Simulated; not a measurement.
`C[CH2][In]([F])[F]` + `O[SiH3]` → `[F][In]([F])[O][SiH3]` + `CC` at 600 K and 1 bar (ligand exchange at the In–C bond).

Gas-phase electronic energies from the program, PBE0-D4/def2-TZVP geometries. CCSD(T)/CBS adds triple-zeta CCSD(T) − MP2 to the extrapolated MP2 energy (def2 sets, frozen cores). This one scheme is used for every species. Elements past krypton have def2 core potentials. For In outer-core shells are correlated without core-valence functions, which leaves a few kJ/mol of doubt a bond. One conformer a species, not always the lowest.

```
                species  CCSD(T)/CBS energy (Eh)  H − E (kJ/mol)  S (J/(mol·K))
   `C[CH2][In]([F])[F]`               -468.57870           241.2          474.5
              `O[SiH3]`               -366.69042           135.7          307.9
`[F][In]([F])[O][SiH3]`               -755.56161           148.1          492.0
                   `CC`                -79.71954           228.8          274.9
```

H − E and S are ideal-gas, rigid-rotor, harmonic terms from PBE0-D4/def2-TZVP, for one conformer and one mirror image of each species. 1 Eh = 2625.50 kJ/mol, R = 8.31446 J/(mol·K).

Q: By hand: ΔE, ΔH, ΔS and ΔG.

A: ΔE = (-755.56161) + (-79.71954) − (-468.57870) − (-366.69042) = -0.01203 Eh = -31.6 kJ/mol. Δ(H − E) = 148.1 + 228.8 − 241.2 − 135.7 = 0.0, so ΔH = -31.6 kJ/mol. ΔS = 492.0 + 274.9 − 474.5 − 307.9 = -15.5 J/(mol·K). ΔG = -31.6 − 600 × (-15.5)/1000 = -22.3 kJ/mol.

Q: By hand: the equilibrium constant, and the temperature at which ΔG would vanish if ΔH and ΔS stayed fixed.

A: log₁₀ K = −ΔG/(RT ln 10) = 1.9. ΔG = 0 at ΔH/ΔS = 2039 K, though so small a ΔS makes that figure unsure.

ΔH outweighs TΔS. A doubt of 5 kJ/mol in ΔE shifts log₁₀ K by 0.4 here. Other conformers and mirror images would add mixing entropy, several J/(mol·K) or more a flexible species. Modes under 60 cm⁻¹, often nearly free rotors, make the harmonic entropy too high. These are equilibria of isolated gas molecules and say nothing of rates. Largest T1 diagnostic: 0.017 (customary marks: 0.02 for closed shells, 0.045 for open ones).

Wall-clock times of runs on species here (6 to 10 atoms): PBE0-D4/def2-TZVP relaxation (4 runs), 2.7 to 65 s each; PBE0-D4/def2-TZVP vibrational analysis (4 runs), 20 s to 2.6 min each. They ran on 2 to 4 threads of Arm Neoverse V1 or Arm Neoverse V2 (where recorded). Some hosts were shared, so the times are rough. The program was a development build.
